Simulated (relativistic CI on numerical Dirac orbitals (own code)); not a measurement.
**What each ingredient does to the levels of Rg99+**

Base calculation: Dirac-Coulomb-Breit CI, KLI orbitals optimised for each configuration, a model potential for QED, unscaled Slater integrals.

CI space (outside the closed core [Ne]): 3s², 3s3p, 3p², 3s3d, 3d², 3p3d, 3p4s, 3s4s, 3d4s, 3s4p, 3s4d, 3s4f, 3s5s, 3s5p, 4s², 3s5d, 3s5f, 3s5g, 3s6s, 3s6p, 3s6d. Levels of other configurations are missing.

Variants: (1) Breit term removed. Shifts of the energy above 3s² ¹S0, in eV, for the lowest level and the first level of each name with at least 55 % of one term (blank where a level changes its place among those of its configuration and J or its character, or is not in the variant):

```csv
Level,Base,Δ(1)
3s² ¹S0,0.00,0.00
3s3p ³P°0,267.98,-20.86
3s3p ³P°1,296.92,-18.69
3p² ³P0,635.98,-42.62
3s3p ³P°2,3171.44,+8.77
3s3p ¹P°1,3233.63,+7.47
3p² ³P1,3510.08,-13.03
3s3d ³D1,3527.49,+11.21
3p3d ³F°2,3810.62,-7.68
3s3d ³D3,4058.13,+22.77
3s3d ¹D2,4087.05,+20.92
3p² ³P2,6424.56,+15.53
3p² ¹S0,6458.79,+13.00
3p3d ³P°0,6760.70,+16.13
```

At this charge energies of transitions that change n are usually good to better than 1 %, and those within a shell (Δn = 0) to a few per cent.

Ionisation energy from the two ground configurations alone: base 19622.5 eV; Breit term removed 19654.1 eV.

LS names give the leading component of a level, which can be under half, so a name can repeat, a term be missing and a line seem to break the LS rules.

Cost: of two timed runs behind this, the shorter took 0.36 s of wall time and the longer 1.2 s, on one thread (processor not recorded).
